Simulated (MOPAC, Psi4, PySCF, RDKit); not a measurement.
Conformational energy of SMILES CCc1ccccc1N. Scanned: dihedral C1–C2–C3–C4; all other coordinates were relaxed at GFN2-xTB. Points at φ and −φ are mirror images.

Atom numbering (GFN2-xTB optimised geometry, Å):
```
20

C     -2.4633     0.0694    -0.4390
C     -1.5562     0.0622     0.7931
C     -0.1118     0.2324     0.4069
C      0.5088     1.4605     0.5723
C      1.8249     1.6682     0.1986
C      2.5449     0.6244    -0.3550
C      1.9489    -0.6088    -0.5246
C      0.6216    -0.8239    -0.1546
N      0.0361    -2.0532    -0.4127
H     -2.3762     1.0212    -0.9579
H     -2.1773    -0.7207    -1.1286
H     -3.5025    -0.0745    -0.1501
H     -1.6987    -0.8725     1.3454
H     -1.8479     0.8784     1.4571
H     -0.0557     2.2742     1.0064
H      2.2833     2.6353     0.3393
H      3.5739     0.7678    -0.6510
H      2.5093    -1.4279    -0.9547
H      0.6861    -2.8101    -0.5592
H     -0.7483    -2.3024     0.1684
```

Methods: UFF // GFN2-xTB (RDKit); B3LYP/def2-SVP // GFN2-xTB (Psi4); PM3, restricted, heats of formation // GFN2-xTB (MOPAC); MMFF94 // GFN2-xTB (RDKit); RKS-B3LYP/6-31G* = restricted B3LYP/6-31G*, spherical d, density fitting // GFN2-xTB in PySCF; PBE-D3(BJ)/def2-SVP // GFN2-xTB (Psi4).

Energies in eV, each method relative to its own lowest point.

| φ / ° | UFF | B3LYP/def2-SVP | PM3 | MMFF94 | RKS-B3LYP/6-31G* | PBE-D3(BJ)/def2-SVP |
|---|---|---|---|---|---|---|
| -165 | 0.608 | 0.258 | 0.216 | 0.249 | 0.263 | 0.254 |
| -150 | 0.437 | 0.223 | 0.169 | 0.212 | 0.226 | 0.220 |
| -135 | 0.270 | 0.126 | 0.137 | 0.160 | 0.124 | 0.121 |
| -120 | 0.082 | 0.035 | 0.062 | 0.067 | 0.034 | 0.033 |
| -105 | 0.000 | 0.000 | 0.013 | 0.009 | 0.000 | 0.000 |
| -90 | 0.017 | 0.016 | 0.000 | 0.000 | 0.017 | 0.018 |
| -75 | 0.014 | 0.048 | 0.006 | 0.005 | 0.044 | 0.056 |
| -60 | 0.144 | 0.084 | 0.014 | 0.047 | 0.080 | 0.094 |
| -45 | 0.159 | 0.084 | 0.052 | 0.066 | 0.080 | 0.094 |
| -30 | 0.145 | 0.055 | 0.061 | 0.064 | 0.054 | 0.062 |
| -15 | 0.138 | 0.023 | 0.054 | 0.055 | 0.025 | 0.027 |
| 0 | 0.150 | 0.012 | 0.050 | 0.052 | 0.018 | 0.015 |
| 15 | 0.138 | 0.023 | 0.054 | 0.055 | 0.025 | 0.027 |
| 30 | 0.145 | 0.055 | 0.061 | 0.064 | 0.054 | 0.062 |
| 45 | 0.159 | 0.084 | 0.052 | 0.066 | 0.080 | 0.094 |
| 60 | 0.144 | 0.084 | 0.014 | 0.047 | 0.080 | 0.094 |
| 75 | 0.014 | 0.048 | 0.006 | 0.005 | 0.044 | 0.056 |
| 90 | 0.017 | 0.016 | 0.000 | 0.000 | 0.017 | 0.018 |
| 105 | 0.000 | 0.000 | 0.013 | 0.009 | 0.000 | 0.000 |
| 120 | 0.082 | 0.035 | 0.062 | 0.067 | 0.034 | 0.033 |
| 135 | 0.270 | 0.126 | 0.137 | 0.160 | 0.124 | 0.121 |
| 150 | 0.437 | 0.223 | 0.169 | 0.212 | 0.226 | 0.220 |
| 165 | 0.608 | 0.258 | 0.216 | 0.249 | 0.263 | 0.254 |
| 180 | 0.682 | 0.260 | 0.242 | 0.258 | 0.267 | 0.257 |

Root-mean-square difference from the PBE-D3(BJ)/def2-SVP profile, itself a level with limits, after the best constant shift (eV): UFF 0.123, B3LYP/def2-SVP 0.005, PM3 0.035, MMFF94 0.029, RKS-B3LYP/6-31G* 0.008.
